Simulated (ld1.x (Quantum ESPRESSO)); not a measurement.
# Building the RRKJ potential for H (PBE, scalar-relativistic).

ld1.x (Quantum ESPRESSO) 7.5 was run on this input:

```
&input
   title='H', zed=1., rel=1, dft='PBE', iswitch=3,
   config='1s1',
   nld=1, rlderiv=1.40, eminld=-2.0, emaxld=5.0, deld=0.02
 /
 &inputp
   pseudotype=2, tm=.false., rho0=0.01, lloc=0,
   nlcc=.false.,
   file_pseudopw='H.UPF', file_wfcaegen='ae.wfc', file_wfcncgen='nc.wfc', file_beta='beta', file_chi='chi'
 /
1
1S  1  0   1.00   0.00  1.30  1.30  0.0
 &test
   configts(1)='1s1'
 /
```

Command:

```bash
ld1.x < H.in > H.out
```

The program printed (shortened: banner, matrices, multipoles, cross overlaps and the repeated all-electron block are left out):

```
Program LD1 v.7.5
     --------------------------- All-electron run ----------------------------

     H
     scalar relativistic calculation

     atomic number is  1.00
     dft =PBE   lsd =0 sic =0 latt =0  beta=0.20 tr2=1.0E-14
     Exchange-correlation= PBE
                           (   1   4   3   4   0   0   0)
     mesh = 929 r(mesh) =  99.48432 a.u. xmin = -7.00 dx = 0.01250
     1 Ry =  13.60569312 eV, c = 137.03599908

     n l     nl                  e(Ry)          e(Ha)          e(eV)
     1 0     1S 1( 1.00)        -0.4772        -0.2386        -6.4927

     final scf error:  1.6E-15 reached in  21 iterations

     Etot =      -0.917879 Ry,      -0.458940 Ha,     -12.488386 eV

     Ekin =       0.894520 Ry,       0.447260 Ha,      12.170568 eV
     Encl =      -1.889285 Ry,      -0.944642 Ha,     -25.705025 eV
     Eh   =       0.579625 Ry,       0.289813 Ha,       7.886206 eV
     Exc  =      -0.502741 Ry,      -0.251370 Ha,      -6.840135 eV

     normalization and overlap integrals

     s(1S/1S) =  1.000000  <r> =   1.6358  <r2> =    3.6635  r(max) =   1.0253

     ------------------------ End of All-electron run ------------------------

     --------------------- Generating NC pseudopotential ---------------------

      Generating local pot.: lloc=0, matching radius rcloc =   1.3000

     ------------------- End of pseudopotential generation -------------------

     Computing logarithmic derivative in   1.39274
     Computing logarithmic derivative in   1.39274
     Computing the partial wave expansion
       no projector for channel:   0

     ---------------------- Testing the pseudopotential ----------------------

     H
     scalar relativistic calculation

     atomic number is  1.00   valence charge is  1.00
     dft =PBE   lsd =0 sic =0 latt =0  beta=0.20 tr2=1.0E-14
     mesh = 929 r(mesh) =  99.48432 xmin = -7.00 dx = 0.01250

     n l     nl             e AE (Ry)        e PS (Ry)    De AE-PS (Ry)
     1 0     1S   1( 1.00)       -0.47721       -0.47721        0.00000

     eps = 3.7E-15  iter = 22

     Etot =      -0.917879 Ry,      -0.458940 Ha,     -12.488386 eV
     Etotps =    -0.916724 Ry,      -0.458362 Ha,     -12.472659 eV

     Ekin =       0.863673 Ry,       0.431837 Ha,      11.750870 eV
     Encl =      -1.857851 Ry,      -0.928926 Ha,     -25.277357 eV
     Ehrt =       0.578190 Ry,       0.289095 Ha,       7.866674 eV
     Ecxc =      -0.500735 Ry,      -0.250368 Ha,      -6.812847 eV

     ---------------------- End of pseudopotential test ----------------------
```

Generation and configuration tests took about 0.21 s on one core of a shared server CPU.

Transferability test of the new file with ld1.x, input:

```
&input
   title='H', zed=1., rel=1, dft='PBE', iswitch=2,
   config='1s1'
 /
 &test
   file_pseudo='H.UPF', nconf=2,
   configts(1)='1s1',
   configts(2)='1s0.5'
 /
```

```bash
ld1.x < H.test.in > H.test.out
```

Pseudopotential blocks of its output, shortened (energy terms left out):

```
     ---------------------- Testing the pseudopotential ----------------------

     n l     nl             e AE (Ry)        e PS (Ry)    De AE-PS (Ry)
     1 0     1S   1( 1.00)       -0.47721       -0.47721        0.00000

     eps = 7.6E-15  iter = 17

     Etot =      -0.917879 Ry,      -0.458940 Ha,     -12.488386 eV
     Etotps =    -0.916724 Ry,      -0.458362 Ha,     -12.472659 eV

     ---------------------- End of pseudopotential test ----------------------

          ---------------------- Testing the pseudopotential ----------------------

     n l     nl             e AE (Ry)        e PS (Ry)    De AE-PS (Ry)
     1 0     1S   1( 0.50)       -0.93203       -0.93127       -0.00076

     eps = 9.9E-15  iter = 14

     Etot =      -0.567897 Ry,      -0.283948 Ha,      -7.726632 eV
     Etotps =    -0.566865 Ry,      -0.283432 Ha,      -7.712586 eV
     dEtot_ae =       0.349982 Ry
     dEtot_ps =       0.349859 Ry,   Delta E=       0.000124 Ry

     ---------------------- End of pseudopotential test ----------------------
```
